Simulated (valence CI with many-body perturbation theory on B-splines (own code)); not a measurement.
## Pa⁹⁺: electric-dipole lines

Method: valence CI with perturbative core correlation (CI+MBPT): four valence electrons over a frozen Dirac-Fock core [Xe] 4f14 5d10, radial functions for each j: 8 s, 8 p, 9 d, 9 f, 6 g, 3 h, 2 i, with the one-electron correlation potential Σ1, the two-electron term Σ2, the three-electron term Σ3, Breit, model QED; selected CI, second order for the rest, scaled by the run's own slope (own B-spline code, finite nucleus).

No measured levels were compared; by estimate levels hold to about 250 cm⁻¹ or 0.2 % of their energy and the worst to 1 %, as in measured heavy ions of charge 2 to 7; those with d or f electrons hold less well. Core correlation moves these levels by up to 18000 cm⁻¹, and in measured spectra 5 to 20 % of such shifts remained as error; rates that hang on mixing are uncertain with them.

Lines 1 to 50 of 206 in falling wavelength, among levels below 427840 cm⁻¹, chosen from the strongest by gf and those to the six lowest levels. Wavelengths and rates use the calculated energies, so an error of 500 cm⁻¹ moves a line at 1682 Å by 0.84 % and its rate by three times that or more. Electric multipoles are in the length gauge, E1 and E2 with the static RPA response of the core. Weak lines are less certain than strong ones. Lines between different terms over intervals too small for the method are left out, as are lines whose strength nearly cancels. The highest levels of a list are the least certain.

Levels are named by their leading jj configuration (3d3/2^4 stands for four electrons in 3d with j = 3/2), which in mixed levels can hold well under half, so a name can repeat and another be missing. Letters in brackets count levels of one name in rising energy.

| λ vac (Å) | Upper | Lower | A (s⁻¹) | S (a.u.) |
| --- | --- | --- | --- | --- |
| 1682 | (5f5/2 6s 6p1/2 6p3/2) J=5 | (5f7/2^2 6s^2) J=6 | 6.40e+06 | 1.65e-01 |
| 1401 | (6s 6p1/2^2 6p3/2) J=2 | (5f7/2 6s^2 6p1/2) J=3 | 1.32e+07 | 8.93e-02 |
| 1343 | (6s 6p1/2^2 6p3/2) J=2 | (5f5/2 6s^2 6p1/2) J=2 | 3.50e+06 | 2.09e-02 |
| 1236 | (5f5/2 6s 6p1/2 6p3/2) J=3 [c] | (5f5/2^2 6s^2) J=4 | 2.11e+07 | 1.38e-01 |
| 1212 | (6s 6p1/2^2 6p3/2) J=2 | (5f5/2 6s^2 6p1/2) J=3 | 3.58e+05 | 1.57e-03 |
| 1068 | (6s^2 6p1/2 6d5/2) J=3 | (5f5/2 6s^2 6p3/2) J=4 | 4.13e+07 | 1.74e-01 |
| 1019 | (6s 6p1/2^2 6p3/2) J=1 | (5f5/2 6s^2 6p1/2) J=2 | 7.68e+07 | 1.20e-01 |
| 891.1 | (6s 6p1/2 6p3/2^2) J=2 [b] | (5f5/2 6s^2 6p3/2) J=3 | 1.28e+08 | 2.23e-01 |
| 785.8 | (5f5/2 6s 6p1/2 6p3/2) J=3 [a] | (5f5/2 6s^2 6p3/2) J=2 | 7.31e+07 | 1.23e-01 |
| 760.8 | (6s 6p1/2 6p3/2^2) J=2 [a] | (6s^2 6p3/2^2) J=2 | 6.30e+07 | 6.84e-02 |
| 753.4 | (5f7/2 6s 6p1/2 6p3/2) J=5 [a] | (5f7/2 6s^2 6p3/2) J=5 | 6.53e+07 | 1.52e-01 |
| 728.4 | (5f5/2 6s 6p1/2 6p3/2) J=4 [a] | (5f5/2 6s^2 6p3/2) J=3 | 1.17e+08 | 2.02e-01 |
| 724.0 | (5f7/2 6s 6p1/2 6p3/2) J=5 [a] | (5f5/2 6s^2 6p3/2) J=4 | 6.92e+07 | 1.43e-01 |
| 720.9 | (5f5/2 6s 6p1/2^2) J=2 | (5f7/2 6s^2 6p1/2) J=3 | 1.98e+06 | 1.83e-03 |
| 711.2 | (5f5/2 6s 6p1/2 6p3/2) J=5 | (5f7/2 6s^2 6p3/2) J=5 | 2.02e+08 | 3.95e-01 |
| 705.2 | (5f5/2 6s 6p1/2^2) J=2 | (5f5/2 6s^2 6p1/2) J=2 | 3.70e+08 | 3.20e-01 |
| 703.1 | (5f5/2 6s 6p1/2 6p3/2) J=4 [b] | (5f5/2 6s^2 6p3/2) J=4 | 1.44e+08 | 2.23e-01 |
| 699.1 | (6s 6p1/2 6p3/2^2) J=3 | (6s^2 6p3/2^2) J=2 | 2.51e+08 | 2.97e-01 |
| 688.3 | (5f7/2 6s 6p1/2 6p3/2) J=2 [a] | (5f7/2 6s^2 6p3/2) J=3 | 9.46e+07 | 7.61e-02 |
| 687.9 | (5f5/2 6s 6p1/2 6p3/2) J=3 [b] | (5f5/2 6s^2 6p3/2) J=2 | 1.14e+08 | 1.28e-01 |
| 686.9 | (5f5/2 6s 6p1/2 6p3/2) J=2 [b] | (5f5/2 6s^2 6p3/2) J=2 | 8.90e+07 | 7.12e-02 |
| 685.8 | (5f5/2 6s 6p1/2^2) J=3 | (5f7/2 6s^2 6p1/2) J=3 | 1.21e+08 | 1.35e-01 |
| 685.0 | (5f5/2 6s 6p1/2 6p3/2) J=5 | (5f5/2 6s^2 6p3/2) J=4 | 4.78e+08 | 8.35e-01 |
| 682.7 | (5f7/2 6s 6p1/2 6p3/2) J=4 [a] | (5f7/2 6s^2 6p3/2) J=3 | 1.47e+08 | 2.08e-01 |
| 680.0 | (5f7/2 6s 6p1/2 6p3/2) J=4 [a] | (5f7/2 6s^2 6p3/2) J=5 | 9.37e+07 | 1.31e-01 |
| 680.0 | (5f7/2 6s 6p1/2 6p3/2) J=4 [b] | (5f7/2 6s^2 6p3/2) J=4 | 7.34e+07 | 1.03e-01 |
| 679.1 | (5f7/2 6s 6p1/2 6p3/2) J=1 | (5f7/2 6s^2 6p3/2) J=2 | 1.60e+08 | 7.40e-02 |
| 679.0 | (5f7/2 6s 6p1/2 6p3/2) J=6 | (5f7/2 6s^2 6p3/2) J=5 | 5.00e+08 | 1.00e+00 |
| 678.6 | (6s 6p1/2 6p3/2^2) J=2 [a] | (5f7/2 6s^2 6p1/2) J=3 | 4.13e+08 | 3.19e-01 |
| 677.9 | (5f5/2 6s 6p1/2 6p3/2) J=4 [b] | (5f5/2 6s^2 6p3/2) J=3 | 3.64e+08 | 5.04e-01 |
| 675.8 | (5f7/2 6s 6p1/2 6p3/2) J=3 | (5f5/2 6s^2 6p3/2) J=3 | 6.02e+07 | 6.42e-02 |
| 674.6 | (6s^2 6p3/2 6d3/2) J=3 | (5f7/2 6s^2 6p3/2) J=2 | 1.04e+08 | 1.11e-01 |
| 671.6 | (5f5/2 6s 6p1/2^2) J=3 | (5f5/2 6s^2 6p1/2) J=2 | 6.09e+08 | 6.38e-01 |
| 671.1 | (5f7/2 6s 6p1/2 6p3/2) J=2 [a] | (5f5/2 6s^2 6p3/2) J=2 | 1.34e+08 | 9.99e-02 |
| 667.3 | (5f5/2 6s 6p1/2^2) J=2 | (5f5/2 6s^2 6p1/2) J=3 | 3.70e+07 | 2.71e-02 |
| 666.5 | (6s 6p1/2^2 6p3/2) J=2 | (6s^2 6p1/2 6p3/2) J=2 | 4.85e+08 | 3.54e-01 |
| 665.5 | (6s^2 6p1/2 6d3/2) J=1 | (6s^2 6p3/2^2) J=2 | 3.34e+08 | 1.46e-01 |
| 664.7 | (6s 6p1/2 6p3/2^2) J=2 [a] | (5f5/2 6s^2 6p1/2) J=2 | 3.81e+06 | 2.76e-03 |
| 664.0 | (6s^2 6p1/2 6d3/2) J=2 | (5f7/2 6s^2 6p1/2) J=3 | 1.02e+08 | 7.35e-02 |
| 663.5 | (5f5/2 6s 6p1/2 6p3/2) J=3 [c] | (5f7/2 6s^2 6p3/2) J=3 | 3.27e+08 | 3.30e-01 |
| 662.0 | (5f7/2 6s 6p1/2 6p3/2) J=5 [b] | (5f7/2 6s^2 6p3/2) J=4 | 6.60e+08 | 1.04e+00 |
| 659.4 | (5f7/2 6s 6p1/2^2) J=3 | (6s^2 6p3/2^2) J=2 | 6.73e+07 | 6.66e-02 |
| 655.2 | (5f7/2 6s 6p1/2^2) J=4 | (5f7/2 6s^2 6p1/2) J=4 | 7.10e+08 | 8.86e-01 |
| 654.4 | (5f5/2 6s 6p1/2 6p3/2) J=4 [c] | (5f7/2 6s^2 6p3/2) J=4 | 4.13e+08 | 5.14e-01 |
| 654.1 | (5f5/2 6s 6p1/2 6p3/2) J=3 [b] | (5f5/2 6s^2 6p3/2) J=3 | 2.09e+08 | 2.02e-01 |
| 653.4 | (5f7/2 6s 6p1/2 6p3/2) J=4 [b] | (5f7/2 6s^2 6p3/2) J=3 | 3.05e+08 | 3.78e-01 |
| 651.0 | (5f7/2 6s 6p1/2 6p3/2) J=4 [b] | (5f7/2 6s^2 6p3/2) J=5 | 4.78e+07 | 5.85e-02 |
| 650.7 | (6s^2 6p1/2 6d3/2) J=2 | (5f5/2 6s^2 6p1/2) J=2 | 3.25e+07 | 2.21e-02 |
| 647.5 | (5f5/2 6s 6p1/2 6p3/2) J=3 [c] | (5f5/2 6s^2 6p3/2) J=2 | 2.10e+08 | 1.97e-01 |
| 644.4 | (5f7/2 6s 6p1/2^2) J=4 | (5f7/2 6s^2 6p1/2) J=3 | 6.71e+08 | 7.98e-01 |

Cost: the calculation behind this took 7.7 min (wall time) on one thread of Intel Xeon at 2.3 GHz. The host was shared with other jobs, which can slow a run.
